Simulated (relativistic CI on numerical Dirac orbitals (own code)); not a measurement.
Method of calculation: Dirac-Coulomb-Breit CI, separate exchange-only KLI orbitals for each configuration, QED by a radiative potential, unscaled Slater integrals (own radial code, finite nucleus).

The strongest absorption lines from the ground level of an ion, among the configurations computed and to levels below about 1710 eV (vacuum wavelength in Å, gf): 11.527 (0.93), 11.653 (0.83), 11.700 (1.2), 12.158 (0.046), 12.775 (0.21), 24.862 (0.82), 25.113 (0.4), 26.945 (0.05).

Problem. Which ion is it?
A. Rn69+
B. Rn71+
C. W57+
D. Rn67+

Solution. A. Rn69+ has 17 electrons and the ground level 3s²3p⁵ ²P°3/2; the strongest line goes to 3s²3p⁴3d ²D5/2. The pattern of lines fixes the number of electrons, and along that sequence the line energies rise steadily with the charge (about as its square where n changes within one kind of shell, about linearly where n is kept but much faster in heavy ions where fine structure, which grows about as Z⁴, sets the gap, and irregularly where shells cross), which fixes Z. Configurations outside the model, such as inner-shell arrays, can give stronger lines. At this charge energies of transitions that change n are usually good to better than 1 %, and those within a shell (Δn = 0) to a few per cent.

LS names give the leading component of a level, which can be under half, so a name can repeat, a term be missing and a line seem to break the LS rules.

Run time: the run behind this needed 1.4 s on one thread of Arm Neoverse V1. The host was shared with other jobs, which can slow a run.
